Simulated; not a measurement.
Problem. Predict a relaxed structure of trans-[MnF2(acac)2]- (C10H14F2MnO4⁻), charge -1, quintet, at PBE-D4/def2-SVP.

Solution. 
Cartesian coordinates in Å:
```
C -2.163 -0.061 1.868
C -3.586 -0.606 1.878
C -1.228 -0.583 2.797
C 0.136 -0.195 2.850
C 1.051 -0.881 3.856
C 2.159 0.544 -1.795
C 3.591 0.054 -1.964
C 1.230 0.306 -2.840
C -0.140 0.665 -2.777
C -1.046 0.295 -3.945
F -0.026 2.807 0.431
F 0.008 -0.730 -0.112
Mn -0.010 1.054 0.162
O -1.922 0.824 0.991
O 0.688 0.674 2.109
O 1.904 1.119 -0.693
O -0.707 1.262 -1.811
H -3.812 -1.226 2.768
H -4.305 0.236 1.816
H -3.735 -1.222 0.965
H -1.574 -1.354 3.502
H 0.503 -1.471 4.618
H 1.687 -0.121 4.356
H 1.737 -1.560 3.305
H 3.826 -0.269 -2.998
H 4.295 0.854 -1.654
H 3.757 -0.801 -1.275
H 1.589 -0.212 -3.742
H -0.489 -0.026 -4.848
H -1.700 1.156 -4.194
H -1.716 -0.533 -3.625
```
Point group C2v (tolerance 0.1 Å). The metal has 6 neighbours: F 1.77 Å, F 1.81 Å, O 2.10 Å, O 2.10 Å, O 2.10 Å, O 2.10 Å. This is one stationary point.

The highest occupied level of the charge -1 quintet lies above zero (up to 0.06 eV). The electron is either unbound and held by the finite basis, or the level is raised by self-interaction error.

The PBE-D4/def2-SVP relaxation behind this (31 atoms in its input) took 2.5 min of wall time on one NVIDIA H100 GPU, with 2 threads of AMD EPYC 7R13. Command: `dft run in.yaml --threads 2 --pin off --events-out ev --progress --plain --max-ram 22528MiB --backend cuda --devices 0, --max-vram 18GiB`. The host and GPU were shared with other jobs. The program was a development build.
